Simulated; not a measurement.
Results of a calculation; reference values are marked as such.
Species: the radon ion Rn+. Configuration: [Xe] 4f14 5d9 6s2 6p6 (not the ground configuration).

Level of theory: scalar-relativistic Kohn-Sham, SCAN, spin-polarised, spherical densities, finite nucleus; open shells are filled with parallel spins first (spin-orbit coupling, left out, can overturn this in heavy ions); meta-GGA in the generalised Kohn-Sham scheme; Fermi nuclear charge, rms radius 5.6915 fm (a radial shooting solver on a logarithmic mesh with Libxc functionals).

Energy parts (Ry):
part                        energy
total                  -47098.0814
kinetic                 53973.2014
electron-nucleus      -118036.4297
Hartree                 17805.9455
exchange-correlation     -840.7987

Orbitals (lengths in bohr, moments of r in powers of bohr):
orbital  occ.  eigenvalue (Ry)      <r^2>
1s up       1        -7252.959  0.0003153
1s down     1        -7252.958  0.0003153
2s up       1        -1324.223   0.004749
2s down     1        -1324.216   0.004749
2p up       3        -1123.122   0.004118
2p down     3        -1123.114   0.004118
3s up       1        -326.7737    0.03043
3s down     1        -326.7697    0.03043
3p up       3        -269.6279    0.03194
3p down     3        -269.6230    0.03194
3d up       5        -214.6613    0.02655
3d down     5        -214.6529    0.02655
4s up       1        -79.38279     0.1433
4s down     1        -79.36782     0.1433
4p up       3        -60.59006     0.1650
4p down     3        -60.57699     0.1650
4d up       5        -39.83726     0.1830
4d down     5        -39.82248     0.1830
4f up       7        -17.30654     0.1961
4f down     7        -17.29030     0.1959
5s up       1        -16.25020     0.6601
5s down     1        -16.14530     0.6589
5p up       3        -10.74931     0.8425
5p down     3        -10.64023     0.8442
5d up       5         -4.55504      1.278
5d down     4         -4.47228      1.291
6s down     1         -2.47537      3.660
6s up       1         -2.47507      3.663
6p up       3         -1.29848      5.741
6p down     3         -1.29018      5.774

The highest occupied level is 6p down at -17.554 eV. The density falls to 0.001 e/bohr^3 at r = 4.22 bohr. Summed over all electrons, <r^2> = 66.21 bohr^2, which gives a Langevin (diamagnetic) susceptibility term of -52.4 x 10^-6 cm^3/mol. The spin density at the nucleus is -18.90 e/bohr^3 (1s -0.48, 2s -0.56, 3s -0.10, 4s 4.29, 5s -18.54, 6s -3.52).

Time and hardware: the run behind this took 0.35 s on one thread (processor not recorded).
